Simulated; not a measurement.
The numbers below are computed, except where a source is named.
Problem. Species: Rf+. Configuration: [Rn] 5f14 6d1 7s2. Code: a radial shooting solver on a logarithmic mesh with Libxc functionals. Model: scalar-relativistic Kohn-Sham, r2SCAN, spin-polarised, spherical densities, finite nucleus; open shells are filled with parallel spins first (spin-orbit coupling, left out, can overturn this in heavy ions); meta-GGA in the generalised Kohn-Sham scheme; Fermi nuclear charge, rms radius 5.95 fm (estimated from 0.836 A^(1/3) + 0.57 fm). Some entries of the table are withheld. Estimate them.

orbital,occ.,eigenvalue (eV),<r> (bohr)
1s down,1,-157817.2,0.01124
1s up,1,-157817.2,0.01124
2s up,1,-31060.72,0.04711
2s down,1,-31060.69,0.04711
2p up,3,-24472.73,0.04576
2p down,3,-24472.71,0.04576
3s down,1,-8163.571,0.1221
3s up,1,-8163.567,0.1221
3p down,3,-6378.792,0.1294
3p up,3,-6378.789,0.1294
3d up,5,-5115.388,0.1187
3d down,5,-5115.380,0.1187
4s up,1,-2240.223,0.2614
4s down,1,-2240.212,0.2614
4p up,3,-1659.200,0.2872
4p down,3,-1659.192,0.2872
4d up,5,-1175.284,0.2967
4d down,5,-1175.272,0.2967
4f up,7,-699.5130,0.2851
4f down,7,-699.5024,0.2851
5s up,1,-537.9914,0.5272
5s down,1,-537.9544,0.5272
5p up,3,-350.7243,0.6008
5p down,3,-350.7010,0.6009
5d up,5,-181.3596,0.6887
5d down,5,-181.3473,0.6886
6s up,1,-87.3368,1.145
6s down,1,-87.1481,1.143
6p up,3,-43.0232,1.455
6p down,3,-42.5026,1.448
5f up,7,-26.4619,0.9394
5f down,7,-26.3486,0.9354
7s up,1,-12.8649,3.019
7s down,1,-12.2590,3.080
6d up,1,-9.6704,(1)
6d down,0,-8.8333,(2)

Solution. 
(1) 6d up <r> (bohr): 2.422
(2) 6d down <r> (bohr): 2.438

The run behind this needed 0.58 s of wall time on one thread (processor not recorded).
